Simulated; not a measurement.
Reaction (formal exchange of groups at the Al–C bond): `CC1=[C]([AlH2])N1` + `[OH][GeH]([F])[SiH3]` → `[F][GeH]([AlH2])[SiH3]` + `CC1=C(O)N1`

Calculated with an electronic-structure code (gas phase, PBE0-D4/def2-TZVP geometries, no zero-point term in ΔE). CCSD(T)/CBS adds triple-zeta CCSD(T) − MP2 to the extrapolated MP2 energy (def2 sets, frozen cores). DFT in def2-TZVPP. B3LYP here is the variant with VWN-RPA as its local correlation; programs differ in this. For Ge outer-core shells are correlated without core-valence functions, which leaves a few kJ/mol of doubt a bond. Scalar relativity is left out up to krypton. One conformer a species, not always the lowest.

**Question.** Is it downhill or uphill in electronic energy at CCSD(T)/CBS, and by how much? (Estimate.)

**Answer.** The calculation gave: Uphill: ΔE = +1.50 eV.

**Question.** What do these levels give: PBE-D4, B3LYP-D4, ωB97X-V, B2PLYP, PBE, r2SCAN, HF/def2-TZVPP, MP2/def2-TZVPP, SCS-MP2/def2-TZVPP, CCSD/def2-TZVPP, HF/def2-QZVPP, CCSD/CBS(def2)? (Estimate.)

**Answer.** Computed: PBE-D4 1.21, B3LYP-D4 1.40, ωB97X-V 1.41, B2PLYP 1.50, PBE 1.20, r2SCAN 1.42, HF/def2-TZVPP 1.58, MP2/def2-TZVPP 1.62, SCS-MP2/def2-TZVPP 1.62, CCSD/def2-TZVPP 1.50, HF/def2-QZVPP 1.59, CCSD/CBS(def2) 1.50 eV.

Largest T1 diagnostic among the species: 0.013.

From PBE to PBE0 (25 % exact exchange), in def2-TZVPP and without D4, ΔE moves by +0.04 eV.

Wall-clock times of runs on species here (9 to 11 atoms): PBE-D4/def2-TZVPP single point (4 runs), 1.2 to 2.7 s each; B3LYP-D4/def2-TZVPP single point (4 runs), 1.9 to 5.5 s each; PBE0-D4/def2-TZVP relaxation (4 runs), 21 to 37 s each; CCSD(T)/def2-TZVPP single point (4 runs), 46 s to 2.7 min each. They ran on 2 to 4 threads of AMD EPYC 9R45 or Arm Neoverse V1. The hosts were shared, so the times are rough. The program was a development build.
